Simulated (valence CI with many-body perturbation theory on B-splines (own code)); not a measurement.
## E1 line list for Hs43+

Level of theory: relativistic CI+MBPT: five valence electrons over a frozen Dirac-Fock core [Kr] 4d10 4f14, radial functions for each j: 9 s, 9 p, 8 d, 6 f, 3 g, 1 h, with the one-electron correlation potential Σ1, the two-electron term Σ2, the three-electron term Σ3, Breit, model QED; selected CI, second order for the rest (own B-spline code, finite nucleus).

No measured spectrum was set against this ion. As an estimate, large intervals hold to a few tenths of a per cent, small ones and those within an open d or f shell to about a per cent. The list stops below the first excitations out of the core. The start configuration was taken from a lighter ion of the sequence.

Lines 1 to 17 of 17 in falling wavelength, among levels below 334.68 eV, chosen from the strongest by gf and those to the six lowest levels. Wavelengths and rates use the calculated energies. Electric multipoles are in the length gauge, E1 and E2 with the static RPA response of the core. Weak lines are less certain than strong ones. Lines between different terms over intervals too small for the method are left out, as are lines whose strength nearly cancels. The highest levels of a list are the least certain.

Levels are named by their leading jj configuration (3d3/2^4 stands for four electrons in 3d with j = 3/2), which in mixed levels can hold well under half, so a name can repeat and another be missing.

```csv
λ vac (nm),Upper,Lower,A (s⁻¹),S (a.u.) with core polarisation,S without
229.3,(5s^2 5p1/2 5p3/2^2) J=3/2,(5s^2 5p1/2^2 5d5/2) J=5/2,2.13e+03,5.07e-05,6.12e-05
129.3,(5s^2 5p1/2 5p3/2^2) J=5/2,(5s^2 5p1/2^2 5d5/2) J=5/2,2.50e+04,1.60e-04,1.90e-04
26.41,(5s^2 5p1/2 5p3/2^2) J=3/2,(5s^2 5p1/2^2 5d3/2) J=3/2,2.64e+04,9.59e-07,1.34e-06
24.25,(5s^2 5p1/2 5p3/2^2) J=5/2,(5s^2 5p1/2^2 5d3/2) J=3/2,2.94e+06,1.24e-04,1.49e-04
21.80,(5s^2 5p1/2 5p3/2^2) J=1/2,(5s^2 5p1/2^2 5d3/2) J=3/2,1.33e+06,1.36e-05,1.43e-05
12.48,(5s 5p1/2^2 5p3/2^2) J=5/2,(5s^2 5p1/2 5p3/2^2) J=5/2,1.60e+10,9.23e-02,1.08e-01
11.98,(5s 5p1/2^2 5p3/2^2) J=5/2,(5s^2 5p1/2 5p3/2^2) J=3/2,2.16e+10,1.10e-01,1.28e-01
11.70,(5s 5p1/2^2 5p3/2^2) J=1/2,(5s^2 5p1/2 5p3/2^2) J=1/2,4.89e+10,7.73e-02,9.00e-02
11.60,(5s 5p1/2^2 5p3/2^2) J=3/2,(5s^2 5p1/2 5p3/2^2) J=1/2,4.95e+07,1.53e-04,1.68e-04
11.01,(5s 5p1/2^2 5p3/2^2) J=3/2,(5s^2 5p1/2 5p3/2^2) J=5/2,5.75e+10,1.52e-01,1.76e-01
10.70,(5s 5p1/2^2 5p3/2^2) J=1/2,(5s^2 5p1/2 5p3/2^2) J=3/2,2.43e+08,2.93e-04,3.25e-04
10.62,(5s 5p1/2^2 5p3/2^2) J=3/2,(5s^2 5p1/2 5p3/2^2) J=3/2,1.74e+10,4.10e-02,4.76e-02
7.929,(5s^2 5p1/2^2 5d3/2) J=3/2,(5s^2 5p1/2^2 5p3/2) J=3/2,4.93e+10,4.85e-02,5.44e-02
6.265,(5s^2 5p1/2^2 5d5/2) J=5/2,(5s^2 5p1/2^2 5p3/2) J=3/2,6.55e+11,4.77e-01,5.34e-01
4.041,(5s 5p1/2^2 5p3/2^2) J=5/2,(5s^2 5p1/2^2 5p3/2) J=3/2,5.41e+11,1.06e-01,1.20e-01
3.884,(5s 5p1/2^2 5p3/2^2) J=1/2,(5s^2 5p1/2^2 5p3/2) J=3/2,1.30e+12,7.53e-02,8.61e-02
3.873,(5s 5p1/2^2 5p3/2^2) J=3/2,(5s^2 5p1/2^2 5p3/2) J=3/2,2.68e+12,3.07e-01,3.51e-01
```

The calculation behind this needed 2.3 min of wall time on one thread of Arm Neoverse V1. The host was shared, so the time is rough.
